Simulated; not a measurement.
The same carbene extrusion along the group F, Cl, Br.

Gas-phase electronic energies from the program, PBE0-D4/def2-TZVP geometries. CCSD(T)/CBS is the MP2 limit (def2-TZVPP, def2-QZVPP) plus CCSD(T) − MP2 in def2-TZVPP, frozen cores. This one scheme is used for every species. Functionals use def2-TZVPP. Triplets are unrestricted, without spin–orbit coupling. For Br outer-core shells are correlated without core-valence functions, which leaves a few kJ/mol of doubt a bond. Scalar relativity is left out up to krypton. Each species was taken in one conformer, which may not be the lowest.

```
                                          reaction  PBE-D4 (kJ/mol)  ωB97M-V (kJ/mol)
  `CO[SiH](N)F` → `[CH2]` (triplet) + `N[SiH](O)F`              386               383
`CO[SiH](N)Cl` → `[CH2]` (triplet) + `N[SiH](O)Cl`              387               383
`CO[SiH](N)Br` → `[CH2]` (triplet) + `N[SiH](O)Br`              388               384
```

Problem. Give the CCSD(T)/CBS values in the same order. (An estimate is asked.)

Solution. The program gave: 377, 377, 379 kJ/mol.

Largest T1 diagnostic: 0.011, for `[CH2]` (triplet).

Wall-clock times of runs on species here (3 to 11 atoms): PBE0-D4/def2-TZVPP single point (7 runs), 0.5 to 7.5 s each; PBE0-D4/def2-TZVP vibrational analysis (6 runs), 1.9 s to 2.7 min each. They ran on 2 to 4 threads of various AMD EPYC, Arm Neoverse and Intel Xeon processors (where recorded). Some hosts were shared with other jobs. The program was a development build.
